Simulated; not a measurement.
All-electron atom: Ru4+ in [Ar] 3d10 4s2 4p5.5 4d4.5 (fractional occupations, a model configuration). All-electron calculation, scalar-relativistic Kohn-Sham, Wu-Cohen GGA, spin-polarised, spherical densities, finite nucleus; open shells are filled with parallel spins first (spin-orbit coupling, left out, can overturn this in heavy ions); Fermi nuclear charge, rms radius 4.4809 fm. Program: a radial shooting solver on a logarithmic mesh with Libxc functionals.

Local quantities along the radius. ELF = 1/(1 + alpha^2) is the electron localisation function; alpha = (tau - tau_W)/tau_unif compares the Pauli kinetic energy density with that of the uniform gas (summed over spins); -r V(r) is the screened charge that the Kohn-Sham potential of spin up presents (atomic units); s = |grad rho|/(2 (3 pi^2)^(1/3) rho^(4/3)) is the reduced gradient. tau is taken from the large components.

r (bohr)	ELF	alpha	-r V(r)	s
0.001731	1.000	0.02211	43.68	0.5885
0.00229	0.999	0.02288	43.56	0.5439
0.00303	0.999	0.02443	43.41	0.5142
0.004009	0.999	0.02711	43.20	0.4972
0.005263	0.999	0.03136	42.94	0.4918
0.006963	0.999	0.03856	42.59	0.4974
0.009213	0.997	0.05099	42.12	0.5154
0.01219	0.995	0.07393	41.53	0.5476
0.01613	0.986	0.1202	40.77	0.5965
0.02117	0.954	0.2193	39.85	0.6596
0.02801	0.825	0.4607	38.67	0.7242
0.03706	0.512	0.9769	37.23	0.7186
0.04904	0.312	1.484	35.48	0.5338
0.06489	0.425	1.164	33.43	0.3151
0.08517	0.682	0.6828	31.14	0.3054
0.1127	0.764	0.5560	28.44	0.4333
0.1491	0.554	0.8972	25.44	0.5604
0.1973	0.292	1.558	22.20	0.4083
0.259	0.506	0.9879	19.03	0.2103
0.3426	0.762	0.5585	15.82	0.3455
0.4533	0.693	0.6659	12.90	0.6247
0.5998	0.245	1.754	10.42	0.7608
0.7936	0.374	1.294	8.464	0.3090
1.042	0.768	0.5493	6.962	0.4286
1.378	0.712	0.6358	5.799	0.7958
1.824	0.410	1.199	5.094	1.439
2.413	0.100	2.996	4.574	2.904
3.193	0.009	10.60	4.462	7.169
4.191	0.000	64.42	4.221	24.02

On this mesh the ELF has minima near r = 0.049, 0.20, 0.69 bohr, which separate the shells, and maxima near 0.11 (0.76), 0.40 (0.77), 1.2 (0.77).

Time and hardware: the calculation behind this took 0.21 s on one thread (processor not recorded).
